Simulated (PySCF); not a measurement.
At: excitation energy

At [Xe] 4f14 5d10 6s2 6p5 (2P) → At [Xe] 4f14 5d10 6s2 6p4 7s1 (4P), as a difference of total energies. Calculation: PySCF 2.14, in aug-cc-pwCVTZ-PP with ECP60MDF (8s7p6d4f1g, 96 functions); scalar relativity through the core potential. Correlated levels: valence: 5s2 5p6 5d10 frozen; valence and next inner shell: nothing frozen outside the core potential. The calculations carry no spin-orbit coupling.

| method | excitation energy (eV) |
| --- | --- |
| UHF | 5.721 |
| LDA | 6.286 |
| PBE | 6.122 |
| PBE0 | 6.222 |
| r2SCAN | 6.323 |
| wB97X-V | 6.545 |
| LC-wPBE | 6.413 |
| M06-L | 6.526 |
| M06 | 6.264 |
| MP2 (valence) | 6.069 |
| SCS-MP2 (valence) | 6.199 |
| MP2 (valence and next inner shell) | 6.126 |
| SCS-MP2 (valence and next inner shell) | 6.214 |

**Question.** How much does correlation contribute at MP2 (valence and next inner shell)?

**Answer.** 6.126 − (5.721) = 0.405 eV, measured against UHF.

Spin-orbit coupling is strong in these open shells (close to jj coupling). The scalar numbers leave it out and a first-order estimate fails, so it can dominate the gap to the real levels.

The promoted electron is Rydberg-like, and one or two diffuse shells describe it only roughly, which tends to raise the upper state.
